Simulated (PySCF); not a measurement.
C$_{6}$H$_{7}$O (SMILES [OH2+]c1ccccc1), charge +1, singlet, geometry from GFN2-xTB. Base run: CCSD/STO-3G (PySCF).

The PySCF input:
```python
from pyscf import gto, scf, cc

mol = gto.M(
    atom='''
O     2.277576   -0.234248    0.286151
C     0.821764   -0.086476    0.086685
C     0.316861    1.179053   -0.120664
C    -1.057651    1.314480   -0.253616
C    -1.877561    0.199659   -0.180471
C    -1.337065   -1.059401    0.027038
C     0.035011   -1.215531    0.162438
H     2.577453   -1.128559    0.014877
H     2.766849    0.480543   -0.175361
H     0.962908    2.042058   -0.170170
H    -1.479754    2.293077   -0.415005
H    -2.944577    0.312767   -0.286055
H    -1.976289   -1.925454    0.083735
H     0.464645   -2.191153    0.330306
''',
    basis='sto-3g',
    charge=1,
    spin=0,
    verbose=4,
)

mf = scf.RHF(mol)
mf.kernel()

mycc = cc.CCSD(mf)
mycc.kernel()
print('E(CCSD) = %.10f' % mycc.e_tot)
```

The base run was repeated with changes; each row names its change, and settings that it needs were set with it.

| change | ΔE vs base (mEh) | MP2 correlation (Eh) | CC correlation without the perturbative part (Eh) | basis functions |
|---|---|---|---|---|
| base | 0.000 | -0.39123 | -0.47058 | 42 |
| frozen = 6 | 2.193 | -0.38871 | -0.46839 | 42 |
| cc.diis_space = 3 | 0.000 | -0.39123 | -0.47058 | 42 |
| method = mp2 | 79.347 | -0.39123 | - | 42 |
| cc.conv_tol = 1e-9 | 0.000 | -0.39123 | -0.47058 | 42 |
| cart = on | 0.000 | -0.39123 | -0.47058 | 42 |
| cc.direct = True | 0.000 | -0.39123 | -0.47058 | 42 |
| method = ccsd(t) | -9.817 | -0.39123 | -0.47058 | 42 |
| frozen = 7 | 2.606 | -0.38824 | -0.46797 | 42 |
| cc.conv_tol = 1e-5 | 0.000 | -0.39123 | -0.47058 | 42 |
